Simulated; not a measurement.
The numbers below are computed, except where a source is named.
Correlation energies from several functionals, in hartree. Species: Xe [Xe]; Mt4+ [Rn] 5f14 6d5; Rg [Rn] 5f14 6d10 7s1. Level of theory: non-relativistic Kohn-Sham, exchange-only B88, spin-polarised, spherical densities, point nucleus (a radial shooting solver on a logarithmic mesh with Libxc functionals). Every spin shell is full or empty, so the densities are truly spherical. Functionals are evaluated on that one density, not self-consistently.

functional,Xe,Mt4+,Rg
PW92,-5.1764,-11.599,-12.083
PZ,-5.1771,-11.610,-12.100
Wigner,-2.8808,-5.6416,-6.0188
Chachiyo,-5.1091,-11.483,-11.964
P86,-3.3060,-7.8320,-8.2080
PW91,-3.1449,-7.5003,-7.8450
revTPSS,-2.9518,-7.0491,-7.3894
SCAN,-2.9051,-7.0533,-7.3992
r2SCAN,-2.9237,-7.0515,-7.3978

Cost: 3 timed runs behind this needed 0.22 to 0.35 s of wall time each, on one thread (processor not recorded).
